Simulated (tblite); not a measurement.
Parent: `[CH3:1][O:2][CH2:3][CH2:4][C@H:5]([F:6])[CH2:7][F:8]` with C1–O2–C3–C4 177°, O2–C3–C4–C5 -66°, C3–C4–C5–F6 -68°, C4–C5–C7–F8 41°, C5H10F2O.

Computed geometry: GFN2-xTB, gas phase. One conformer each, not checked by frequencies here.

```tsv
coordinate of the parent	value
C1–O2	1.403 Å
O2–C3	1.411 Å
C3–C4	1.524 Å
C4–C5	1.525 Å
C5–F6	1.384 Å
C5–C7	1.527 Å
C7–F8	1.371 Å
C1–O2–C3	112.9°
O2–C3–C4	108.5°
C3–C4–C5	111.1°
C4–C5–F6	109.4°
C4–C5–C7	112.7°
F6–C5–C7	109.0°
C5–C7–F8	111.5°
```

Q: How does the shared frame change in `[CH3:1][O:2][CH2:3][CH2:4][C@@H:5]([CH3:6])[F:7]` with C1–O2–C3–C4 176°, O2–C3–C4–C5 -69°, C3–C4–C5–C6 173°, C5H11FO? Atoms pair as C1 = C1, O2 = O2, C3 = C3, C4 = C4, C5 = C5, F6 = F7, C7 = C6 (parent first).

A: 
| parent | relative | value in the relative | change |
| --- | --- | --- | --- |
| C1–O2 | C1–O2 | 1.402 Å | -0.001 |
| O2–C3 | O2–C3 | 1.411 Å | 0.000 |
| C3–C4 | C3–C4 | 1.525 Å | +0.001 |
| C4–C5 | C4–C5 | 1.526 Å | +0.001 |
| C5–F6 | C5–F7 | 1.389 Å | +0.005 |
| C5–C7 | C5–C6 | 1.520 Å | -0.007 |
| C1–O2–C3 | C1–O2–C3 | 112.9° | 0.0 |
| O2–C3–C4 | O2–C3–C4 | 108.7° | +0.2 |
| C3–C4–C5 | C3–C4–C5 | 111.4° | +0.3 |
| C4–C5–F6 | C4–C5–F7 | 108.4° | -1.0 |
| C4–C5–C7 | C4–C5–C6 | 112.9° | +0.2 |
| F6–C5–C7 | F7–C5–C6 | 108.3° | -0.7 |

Of the parent's bonds, C5–C7 changes most (-0.007 Å). Point group C1 → C1.

Q: How does the shared frame change in `[CH3:1][O:2][SiH2:3][CH2:4][C@H:5]([F:6])[CH2:7][F:8]` with C1–O2–Si3–C4 -67°, O2–Si3–C4–C5 -33°, Si3–C4–C5–F6 65°, C4–C5–C7–F8 -63°, C4H10F2OSi? Atoms pair as C4 = C4, C5 = C5, F6 = F6, C7 = C7, F8 = F8 (parent first).

A: 
```tsv
parent	relative	value in the relative	change
C4–C5	C4–C5	1.520 Å	-0.005
C5–F6	C5–F6	1.385 Å	+0.001
C5–C7	C5–C7	1.528 Å	+0.001
C7–F8	C7–F8	1.369 Å	-0.002
C4–C5–F6	C4–C5–F6	110.1°	+0.7
C4–C5–C7	C4–C5–C7	113.8°	+1.1
F6–C5–C7	F6–C5–C7	106.8°	-2.2
C5–C7–F8	C5–C7–F8	109.6°	-1.9
```

Of the parent's bonds, C4–C5 changes most (-0.005 Å). Bonds of the relative outside the shared frame: C1–O2 1.399, O2–Si3 1.616, Si3–C4 1.921 Å. Point group C1 → C1.

Run times: 3 timed runs behind this (GFN2-xTB geometry optimisation; inputs of 18 atoms) needed 0.48 to 2.5 s of wall time each, on one thread of Arm Neoverse N1. The hosts were shared, so the times are rough.
